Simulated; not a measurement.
Results of a calculation; reference values are marked as such.
Ionisation of the lawrencium ion Lr2+, [Rn] 5f14 7s1, to [Rn] 5f14 as the strength of local exchange is varied. Code: a radial shooting solver on a logarithmic mesh with Libxc functionals. Model: Dirac Kohn-Sham, Slater X-alpha exchange (alpha = 2/3 is LDA exchange), no correlation, spin-unpolarised, spherical densities, finite nucleus; Fermi nuclear charge, rms radius 5.95 fm (estimated from 0.836 A^(1/3) + 0.57 fm).

alpha  E(Lr2+) (hartree)  exchange (hartree)  IE (eV)  -e of the level emptied (eV)  <r> of it (bohr)
0.569        -37613.8894           -480.6242   20.332                16.774 (7s1/2)             3.064
0.64         -37673.9126           -541.5117   20.862                17.310 (7s1/2)             3.024
0.667        -37696.7650           -564.7192   21.066                17.516 (7s1/2)             3.009
0.673        -37701.8452           -569.8804   21.111                17.562 (7s1/2)             3.006

NIST Atomic Spectra Database: 21.80 eV (theoretical). The central value is not met in this range of alpha. Spin polarisation and multiplet splitting are left out, so open shells lie too high by an amount that depends on their filling.

Beside tabulated values, note that spin-unpolarised runs miss the spin-polarisation part of the exchange energy of open shells.

Cost: 8 timed runs behind this took 0.25 to 0.29 s of wall time each (median 0.27 s), on one thread (processor not recorded).
